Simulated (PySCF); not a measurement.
Two species compared at the same levels of theory.

First species: C4H10Cl2OSi2.
SMILES: `C(=C)O[Si@@](C[SiH3])(Cl)CCl`

Second species: C4H13NP2.
SMILES: `N(C)(C)CPCP`

Levels: PBE0/pcSseg-1 for dipole moment, HOMO energy, LUMO energy and HOMO–LUMO gap; GFN2-xTB for rotational constant A and rotational constant C. Geometries: GFN2-xTB. Each species is one conformer at its optimised geometry, gas phase, non-relativistic unless stated. Electronic properties by PySCF.

Dipoles, sizes and rotational constants follow the conformer. The torsions of the flexible species, by atom-mapped SMILES:
- `[CH2:1]=[CH:2][O:3][Si@:4]([Cl:5])([CH2:6][SiH3:7])[CH2:8][Cl:9]`: C1–C2–O3–Si4 162°, C2–O3–Si4–Cl5 48°, O3–Si4–C6–Si7 56°, O3–Si4–C8–Cl9 165°
- `[CH3:1][N:2]([CH3:3])[CH2:4][PH:5][CH2:6][PH2:7]`: C1–N2–C4–P5 65°, N2–C4–P5–C6 -176°, C4–P5–C6–P7 -170°, H–P7–C6–P5 75°, H–P7–C6–P5 168°

Values for the first species:

```
Dipole moment         : 1.78 D
HOMO energy           : -7.24 eV
LUMO energy           : 0.11 eV
HOMO–LUMO gap         : 7.35 eV
Rotational constant A : 0.946 GHz
Rotational constant C : 0.478 GHz
```

Question: Estimate the same properties for the second species, and the change in each.

Answer: 
```tsv
property	first	second	second less first
dipole moment	1.78 D	1.80 D	+0.02 D
HOMO energy	-7.24 eV	-5.95 eV	+1.29 eV
LUMO energy	0.11 eV	0.20 eV	+0.09 eV
HOMO–LUMO gap	7.35 eV	6.15 eV	-1.20 eV
rotational constant A	0.946 GHz	5.085 GHz	+4.139 GHz
rotational constant C	0.478 GHz	0.641 GHz	+0.163 GHz
```

On the first: The dipole equals about 5.9 × 10⁻³⁰ C·m (1 D = 3.33564 × 10⁻³⁰ C·m). A dipole of 1.78 D is allowed in C1, and pure rotational transitions are dipole-allowed.

On the second: The dipole equals about 6.0 × 10⁻³⁰ C·m (1 D = 3.33564 × 10⁻³⁰ C·m).

Of two timed runs behind this (PBE0/pcSseg-1 NMR shielding; inputs of 19 to 20 atoms), the shorter took 90 s of wall time and the longer 96 s, on one thread of Arm Neoverse V1 (where recorded). Some hosts were shared with other jobs.
